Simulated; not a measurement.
`O[CH](O)[GaH2]` + H₂ → `O[CH2][GaH2]` + H₂O  (hydrogenolysis of a C–O bond)

Gas-phase electronic energies from the program, PBE0-D4/def2-TZVP geometries. CCSD(T)/CBS is the MP2 limit (def2-TZVPP, def2-QZVPP) plus CCSD(T) − MP2 in def2-TZVPP, frozen cores. This one scheme is used for every species. DFT in def2-TZVPP. HSE06 is defined as in plane-wave codes. For Ga outer-core shells are correlated without core-valence functions, which leaves a few kJ/mol of doubt a bond. Scalar relativity is left out up to krypton. One conformer a species, not always the lowest.

`O[CH](O)[GaH2]`:

Cartesian coordinates in Å:
```
O -0.940 1.302 -0.252
C 0.160 0.436 -0.382
O -0.024 -0.499 -1.424
Ga 0.489 -0.734 1.218
H -1.701 0.784 0.031
H 0.999 1.103 -0.608
H -0.106 -0.023 -2.259
H 1.925 -1.093 1.734
H -0.802 -1.276 1.940
```

H₂:

```xyz
2

H     0.060    0.203    0.307
H    -0.060   -0.203   -0.307
```

`O[CH2][GaH2]`:

Z-matrix (Å, degrees):
```
C
Ga 1 1.994
O 1 1.431 2 100.1
H 1 1.096 2 112.8 3 -118.5
H 1 1.096 2 112.7 3 118.4
H 2 1.572 1 119.9 3 -88.1
H 2 1.572 1 119.9 3 88.1
H 3 0.960 1 109.4 2 179.7
```

H₂O:

```xyz
3

O    -0.142   -0.334   -0.140
H     0.778   -0.112    0.020
H    -0.636    0.446    0.120
```

CCSD(T)/CBS gives -70.7 kJ/mol.

Question: Another level gave -52.5 kJ/mol. Which?
A. PBE-QIDH/def2-TZVPP
B. LDA (SPW92)/def2-TZVPP
C. HSE06-D4/def2-TZVPP
D. BLYP-D4/def2-TZVPP

Answer: D. BLYP-D4 -52.5, HSE06-D4 -64.1, LDA (SPW92) -46.2, PBE-QIDH -70.2 kJ/mol.

Largest T1 diagnostic among the species: 0.013.

From r2SCAN to r2SCAN0 (25 % exact exchange), in def2-TZVPP and without D4, ΔE moves by −8.2 kJ/mol. Leaving LDA and LC-ωPBE aside and taking each functional with its dispersion term where it has one, the values, not all of them listed here, spread over 18.6 kJ/mol, from PBE-QIDH to revPBE-D4. LDA lies +11.0 kJ/mol from PBE without D4. The D4 term adds +5.1 kJ/mol with B3LYP and +2.7 kJ/mol with PBE0; it sums over pairs of atoms, weighted by their polarisabilities, and B3LYP, whose exchange is more repulsive, gets the larger term.

CCSD(T)/CBS has its own doubt, a few kJ/mol and more with outer-core shells, so smaller differences from it don't rank the levels.

B3LYP here is the variant with VWN-RPA as its local correlation; programs differ in this.

Wall times of runs on species here (2 to 9 atoms): BLYP-D4/def2-TZVPP single point (4 runs), 0.1 to 1.5 s each on 2 to 4 threads; CCSD(T)/def2-QZVPP single point (2 runs), 0.15 to 1.4 s each on 2 threads; PBE0-D4/def2-TZVPP single point (4 runs), 0.05 to 2.1 s each on 2 to 4 threads; LC-wPBE/def2-TZVPP single point (2 runs), 1.8 to 1.9 s each on 2 to 4 threads; MP2/def2-QZVPP single point (2 runs), 13 to 15 s each on 2 to 4 threads; PBE0-D4/def2-TZVP vibrational analysis (4 runs), 0.15 to 85 s each on 2 to 4 threads. They ran on Arm Neoverse V2 or Intel Xeon Platinum 8488C (where recorded). Some hosts were shared with other jobs. The program was a development build.
